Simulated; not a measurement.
```yaml
crystal:
  periodic: [false, false, false]
  atoms:
    - {symbol: C, position_ang: [-0.165478, 1.641829, -0.750714]}
    - {symbol: Si, position_ang: [0.441766, -0.121275, -0.999182]}
    - {symbol: Al, position_ang: [0.098344, -1.559020, 0.953622]}
    - {symbol: O, position_ang: [-0.719492, -0.828905, 2.255838]}
    - {symbol: H, position_ang: [0.360117, 2.115959, 0.080686]}
    - {symbol: H, position_ang: [-1.232079, 1.651432, -0.517332]}
    - {symbol: H, position_ang: [-0.002787, 2.241877, -1.648621]}
    - {symbol: H, position_ang: [-0.249325, -0.727320, -2.178920]}
    - {symbol: H, position_ang: [1.894262, -0.107267, -1.354002]}
    - {symbol: H, position_ang: [0.556618, -3.076442, 1.107864]}
    - {symbol: H, position_ang: [-0.916645, -1.287767, 3.071362]}
basis:
  gaussian: {orbitals: def2-mTZVPP}
hamiltonian: {xc: {name: HF}}
correlation: {method: mp2, frozen_orbitals: {C: 9}}
```

```sh
$ dft run in.yaml --threads 2 --pin off --events-out ev --progress --plain --max-ram 4352MiB
```

(1) How does the program answer? (An estimate is asked.)

Results:

(1) The calculation gave: The input was rejected before any iteration.
```
Functional definition: HF
Error: "frozen_orbitals" has no count for Si
```
